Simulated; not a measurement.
Input (wB97X-V/def2-TZVP):

Input:
```yaml
crystal:
  periodic: [false, false, false]
  atoms:
    - {symbol: Cu, position_ang: [0.00000000, 0.00000000, 0.00000000]}
    - {symbol: F, position_ang: [-0.00000000, -0.00000000, -1.81163028]}
    - {symbol: F, position_ang: [0.00000000, 0.00000000, 1.81163028]}
basis:
  gaussian:
    orbitals: def2-TZVP
hamiltonian:
  xc: {name: wB97X-V}
total_charge: -1
relax: {f_tol: 0.003, max_steps: 100}
```

Output:

```
Functional definition: wB97X-V
integrals: 0.05 GiB planned
843 factors; their error is unknown
integrals: 0.08 GiB planned
148 factors; integrals over basis functions are off by at most 7.3e-6 eV
mean field: 0.43 GiB planned
mean field evaluation 1: about -50069.0808 eV, gradient 7.9e1 eV
mean field evaluation 2: about -50055.6604 eV, gradient 1.6e2 eV
mean field evaluation 4: about -50074.2691 eV, gradient 1.0e0 eV
mean field evaluation 8: about -50074.2834 eV, gradient 1.5e-1 eV
mean field evaluation 16: about -50074.3162 eV, gradient 6.1e-5 eV
mean field -50074.31618496 eV, -1840.1971782068 hartree, gradient 1.1e-5 eV, S^2 0.000000; 0 other end points of the search recorded, 0 dependent functions left out
the calculation of the forces begins
reference -50074.31618277 eV, -1840.1971781263 hartree; 24, 24 occupied and 83, 83 virtual orbitals, 843 factors
relax step   1: F+E_penalty+E_count = -50074.31618496 eV  Δ(F+E_penalty+E_count) = +0.000e0 eV  max|allowed force component| = 3.411e-2 eV/Å  Δτ_max = 0.0000 Å  (32 SCF iters, accepted)
these checks for a lower state are left out or cut short: starts, cluster_reference, orbital_swaps, neighbouring_geometries, increment
integrals: 0.05 GiB planned
843 factors; their error is unknown
integrals: 0.08 GiB planned
148 factors; integrals over basis functions are off by at most 7.2e-6 eV
mean field: 0.43 GiB planned
mean field -50074.31623007 eV, -1840.1971798645 hartree, gradient 6.9e-5 eV, S^2 0.000000; 0 other end points of the search recorded, 0 dependent functions left out
the calculation of the forces begins
reference -50074.31622788 eV, -1840.1971797839 hartree; 24, 24 occupied and 83, 83 virtual orbitals, 843 factors
relax step   2: F+E_penalty+E_count = -50074.31623007 eV  Δ(F+E_penalty+E_count) = -4.511e-5 eV  max|allowed force component| = 2.129e-2 eV/Å  Δτ_max = 0.0008 Å  (25 SCF iters, accepted)
these checks for a lower state are left out or cut short: starts, cluster_reference, orbital_swaps, neighbouring_geometries, increment
integrals: 0.05 GiB planned
843 factors; their error is unknown
integrals: 0.08 GiB planned
148 factors; integrals over basis functions are off by at most 7.2e-6 eV
mean field: 0.43 GiB planned
mean field -50074.31625873 eV, -1840.1971809175 hartree, gradient 4.2e-6 eV, S^2 0.000000; 0 other end points of the search recorded, 0 dependent functions left out
the calculation of the forces begins
reference -50074.31625653 eV, -1840.1971808369 hartree; 24, 24 occupied and 83, 83 virtual orbitals, 843 factors
relax step   3: F+E_penalty+E_count = -50074.31625873 eV  Δ(F+E_penalty+E_count) = -2.865e-5 eV  max|allowed force component| = 1.037e-4 eV/Å  Δτ_max = 0.0014 Å  (29 SCF iters, accepted)
integrals: 0.05 GiB planned
843 factors; their error is unknown
integrals: 0.08 GiB planned
148 factors; integrals over basis functions are off by at most 7.2e-6 eV
mean field: 0.43 GiB planned
mean field evaluation 32: about -50074.3163 eV, gradient 5.1e-6 eV
mean field -50074.31625873 eV, -1840.1971809175 hartree, gradient 5.1e-6 eV, S^2 0.000000; 1 other end points of the search recorded, 0 dependent functions left out
the calculation of the forces begins
reference -50074.31625653 eV, -1840.1971808369 hartree; 24, 24 occupied and 83, 83 virtual orbitals, 843 factors
Total energy: -50074.31625653 eV, -1840.1971808369 hartree
Atom 0 at    -0.000000    -0.000000     0.000000 Å, force     0.000000     0.000000    -0.000000 eV/Å
Atom 1 at     0.000000     0.000000    -1.809466 Å, force    -0.000000    -0.000000    -0.000104 eV/Å
Atom 2 at     0.000000     0.000000     1.809466 Å, force    -0.000000     0.000000     0.000104 eV/Å
Dipole moment:     0.000000     0.000000     0.000000 e Å
```
